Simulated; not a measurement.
A set of 12 reactions (ligand exchange), with CCSD(T)/CBS values in kJ/mol:

| reaction | ΔE |
| --- | --- |
| `[SiH3]/C=C\S` + `N[AsH2]` → `[SiH3]N[AsH2]` + `C=CS` | -53.9 |
| `[OH][GeH2][SiH3]` + CH₃NH₂ → `C[NH][GeH2][SiH3]` + H₂O | 15.0 |
| `O[SiH](F)[SiH2]Cl` + HBr → `O[SiH](F)[SiH2]Br` + HCl | -3.6 |
| `F[SiH](F)[SiH3]` + `O[SiH2]O` → `O[SiH2]O[SiH](F)F` + SiH₄ | -154.2 |
| `C[SiH](C)[AlH][Cl]` + CH₃OH → `CO[SiH](C)C` + `[AlH2][Cl]` | -102.1 |
| `C[O][AlH][BH]S` + `BN` → `B[NH][AlH][O]C` + `BS` | -94.3 |
| `[SiH3][O][GaH2]` + `O[CH2][ZnH]` → `[SiH3]O[CH2][ZnH]` + `[OH][GaH2]` | 4.0 |
| `[SiH3][C@@H]1N[Si@H]1Cl` + `C[S][Mg][OH]` → `C[S][Mg][O][SiH3]` + `Cl[SiH]1CN1` | -119.1 |
| `BBCl` + `CC(=O)O` → `CC(=O)OBCl` + BH₃ | -111.1 |
| `PN1C[SiH2]1` + PH₃ → `PP` + `C1N[SiH2]1` | -5.5 |
| `CCBO[SiH3]` + H–F → `FBO[SiH3]` + `CC` | -151.4 |
| `CCC[SiH2]Cl` + HI → `Cl[SiH2]I` + `CCC` | -84.0 |

Gas-phase electronic energies from the program, PBE0-D4/def2-TZVP geometries. CBS: MP2 limit from def2 TZ/QZ plus the TZ coupled-cluster correction, frozen cores. This one scheme is used for every species. Functionals use def2-TZVPP. B3LYP here is the variant with VWN-RPA as its local correlation; programs differ in this. Elements past krypton have def2 core potentials. For As, Br, Ga, Ge, I, Mg outer-core shells are correlated without core-valence functions, which leaves a few kJ/mol of doubt a bond. Scalar relativity is left out up to krypton. One conformer a species, not always the lowest.

**Question.** Give the mean, mean absolute and largest difference (level minus CCSD(T)/CBS, kJ/mol) for: PBE-D4, B3LYP-D4, ωB97X-V, ωB97M-V, B2PLYP, PBE, PBE0, B3LYP, SCS-MP2/def2-TZVPP, CCSD(T)/def2-TZVPP, HF/def2-QZVPP, MP2/def2-QZVPP, SCS-MP2/def2-QZVPP, CCSD/CBS(def2). (An estimate is asked.)

**Answer.** The calculation gave: 
| level | mean | mean absolute | largest |
| --- | --- | --- | --- |
| PBE-D4 | 9.0 | 10.7 | 29.5 |
| B3LYP-D4 | 1.7 | 3.6 | -10.1 |
| ωB97X-V | 2.2 | 3.7 | 8.5 |
| ωB97M-V | 0.4 | 3.3 | -7.4 |
| B2PLYP | -0.6 | 3.9 | -13.8 |
| PBE | 8.7 | 12.0 | 31.4 |
| PBE0 | 5.6 | 8.2 | 19.3 |
| B3LYP | 1.3 | 5.3 | -17.8 |
| SCS-MP2/def2-TZVPP | -2.6 | 5.7 | -10.4 |
| CCSD(T)/def2-TZVPP | 0.5 | 2.3 | 8.3 |
| HF/def2-QZVPP | -7.5 | 15.8 | -28.8 |
| MP2/def2-QZVPP | -2.8 | 3.6 | -8.1 |
| SCS-MP2/def2-QZVPP | -3.0 | 5.4 | -10.1 |
| CCSD/CBS(def2) | -0.8 | 1.9 | -3.5 |

The largest T1 diagnostic in the set is 0.015, for `C[O][AlH][BH]S` (customary mark 0.02).

CCSD(T)/CBS is a level of theory with its own doubt, and the functionals carry their triple-zeta basis error, so these figures describe this set and don't rank the functionals.

Wall-clock times of runs on species here (2 to 15 atoms): PBE-D4/def2-TZVPP single point (48 runs), 0.2 to 4.2 s each on 2 to 4 threads; B3LYP-D4/def2-TZVPP single point (48 runs), 0.25 to 8.5 s each on 2 to 4 threads; wB97X-V/def2-TZVPP single point (48 runs), 0.4 to 14 s each on 2 to 4 threads; CCSD(T)/def2-QZVPP single point (16 runs), 0.75 s to 5.6 min each on 2 to 4 threads, plus one NVIDIA H100 GPU for one of the runs; MP2/def2-QZVPP single point (30 runs), 4.9 to 43 s each on 2 to 4 threads, plus one NVIDIA H100 GPU for one of the runs; PBE0-D4/def2-TZVP vibrational analysis (42 runs), 0.8 s to 4 min each on 2 to 4 threads, plus one NVIDIA H100 GPU for one of the runs. They ran on various AMD EPYC, Arm Neoverse and Intel Xeon processors (where recorded). Some hosts and some GPUs were shared, and the program was a development build.
